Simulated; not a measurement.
Consider the substitution at a C–B bond: `BB(CF)[SiH2]O` + `CSS` → `CSSCF` + `BB[SiH2]O`.

Gas-phase electronic energies from the program, PBE0-D4/def2-TZVP geometries. CBS: MP2 limit from def2 TZ/QZ plus the TZ coupled-cluster correction, frozen cores. Functionals use def2-TZVPP. Each species was taken in one conformer, which may not be the lowest. Close contacts that the SMILES don't draw, and that count in the energies: H···B 1.34 Å in `BB[SiH2]O`.

Is it downhill or uphill in electronic energy at CCSD(T)/CBS, and by how much? (An estimate is asked.)

The program gave: Uphill: ΔE = +2.4 kcal/mol.

What do these levels give: PBE-D4, r2SCAN-D4, ωB97X-V, r2SCAN, MP2/def2-TZVPP, CCSD/CBS(def2)? (Best estimate.)

The calculation gave: PBE-D4 -1.1, r2SCAN-D4 1.2, ωB97X-V 6.2, r2SCAN 1.3, MP2/def2-TZVPP -0.2, CCSD/CBS(def2) 6.1 kcal/mol.

Largest T1 diagnostic among the species: 0.013.

The D4 term adds −0.9 kcal/mol with B3LYP and −0.4 kcal/mol with PBE0; it sums over pairs of atoms, weighted by their polarisabilities, and B3LYP, whose exchange is more repulsive, gets the larger term. In def2-TZVPP, CCSD(T) changes the Hartree–Fock value by −19.3 kcal/mol (the triples alone add −3.7 kcal/mol) and MP2 changes it by −23.4 kcal/mol.

B3LYP here is the variant with VWN-RPA as its local correlation; programs differ in this.

Wall times of runs on species here (7 to 13 atoms): PBE-D4/def2-TZVPP single point (4 runs), 1.9 to 3.5 s each; r2SCAN-D4/def2-TZVPP single point (4 runs), 4 to 7 s each; PBE0-D4/def2-TZVP relaxation (4 runs), 13 s to 6 min each; CCSD(T)/def2-TZVPP single point (4 runs), 23 s to 17 min each. They ran on 2 to 4 threads of Arm Neoverse V1 or Arm Neoverse V2 (where recorded). Some hosts were shared, and the program was a development build.
